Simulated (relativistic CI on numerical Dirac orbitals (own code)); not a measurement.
Inner-shell lines of Md73+

Calculated at this level of theory: Dirac-Coulomb-Breit CI, separate exchange-only KLI orbitals for each configuration, QED by a radiative potential, valence Slater integrals scaled by 0.9 (own radial code, finite nucleus).

CI space (outside the closed core 1s2 2s2 3s2 3p6 3d10): 2p6, 2p5 4s, 2p5 4d. Levels of other configurations are missing.

The table holds the strongest lines. The upper levels have an inner-shell vacancy. Auger decay, open to those above the ionisation limit, is not computed, and radiative decays to configurations outside the model are missing too. Absolute energies can be off by a few tenths of a per cent, and at this charge the scaling can make term splittings too narrow, so close lines can change order. LS names give the leading component, which can be well under half, for lower levels too. Brackets number the levels in order of energy.

```json
{"E (eV)": "20293.0", "Upper": "2p5 4s 1P°_1 [3]", "Lower": "2p6 1S_0 [1]", "A (s⁻¹)": "2.06e+14", "gA (s⁻¹)": "6.19e+14"}
{"E (eV)": "21248.6", "Upper": "2p5 4d 3P°_1 [6]", "Lower": "2p6 1S_0 [1]", "A (s⁻¹)": "1.80e+14", "gA (s⁻¹)": "5.40e+14"}
{"E (eV)": "21371.5", "Upper": "2p5 4d 1P°_1 [11]", "Lower": "2p6 1S_0 [1]", "A (s⁻¹)": "2.58e+15", "gA (s⁻¹)": "7.75e+15"}
{"E (eV)": "26415.0", "Upper": "2p5 4s 3P°_1 [13]", "Lower": "2p6 1S_0 [1]", "A (s⁻¹)": "5.86e+13", "gA (s⁻¹)": "1.76e+14"}
{"E (eV)": "27380.4", "Upper": "2p5 4d 3D°_1 [15]", "Lower": "2p6 1S_0 [1]", "A (s⁻¹)": "1.94e+15", "gA (s⁻¹)": "5.81e+15"}
```

The run behind this took 0.1 s on one thread (processor not recorded).
